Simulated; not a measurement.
A structure relaxed at PBE-D4/def2-SVP, charge 1, quartet:

Cartesian coordinates in Å:
```
Cr -0.001 0.001 0.000
N 0.632 -1.771 0.920
H 0.955 -1.626 1.888
H 1.410 -2.194 0.393
H -0.138 -2.455 0.949
N -0.633 1.773 -0.920
H -0.953 1.630 -1.890
H 0.135 2.460 -0.945
H -1.414 2.192 -0.394
O -1.578 -0.907 -0.693
C -1.787 -1.323 -1.897
C -3.165 -1.863 -2.163
C -0.813 -1.302 -2.921
C 0.534 -0.921 -2.722
C 1.539 -1.050 -3.833
O 0.997 -0.461 -1.607
H -3.291 -2.221 -3.200
H -3.378 -2.694 -1.458
H -3.919 -1.077 -1.949
H -1.099 -1.679 -3.912
H 1.100 -1.456 -4.762
H 2.371 -1.705 -3.503
H 1.991 -0.058 -4.041
O 1.576 0.909 0.691
C 1.787 1.322 1.897
C 3.165 1.864 2.161
C 0.814 1.298 2.922
C -0.533 0.920 2.722
C -1.537 1.048 3.834
O -0.998 0.463 1.607
H 3.300 2.198 3.205
H 3.921 1.088 1.920
H 3.364 2.713 1.476
H 1.102 1.672 3.913
H -1.095 1.446 4.765
H -1.996 0.058 4.036
H -2.365 1.711 3.509
```

(1) Give its formula, name or SMILES and point group.

(2) Summarise the bond lengths by kind (pairs closer than 1.2 times the sum of covalent radii, bridged metal pairs left out).

Answers

(1) trans-[Cr(NH3)2(acac)2]+ (C₁₀H₂₀CrN₂O₄⁺). Point group C2h (tolerance 0.1 Å).

(2) 8 × C–C 1.41 to 1.50 Å; 4 × Cr–O 1.95 Å; 4 × C–O 1.29 Å; 2 × Cr–N 2.09 Å; 14 × C–H 1.10 to 1.11 Å; 6 × H–N 1.03 Å. The metal has 6 neighbours: N 2.09 Å, N 2.09 Å, O 1.95 Å, O 1.95 Å, O 1.95 Å, O 1.95 Å.

Timing: the PBE-D4/def2-SVP relaxation behind this (37 atoms in its input) took 31 s of wall time on one NVIDIA H100 GPU, with 2 threads of AMD EPYC 7R13. Command: `dft run in.yaml --threads 2 --pin off --events-out ev --progress --plain --max-ram 22528MiB --backend cuda --devices 0, --max-vram 18GiB`. The host and GPU were shared, so the time is rough. The program was a development build.
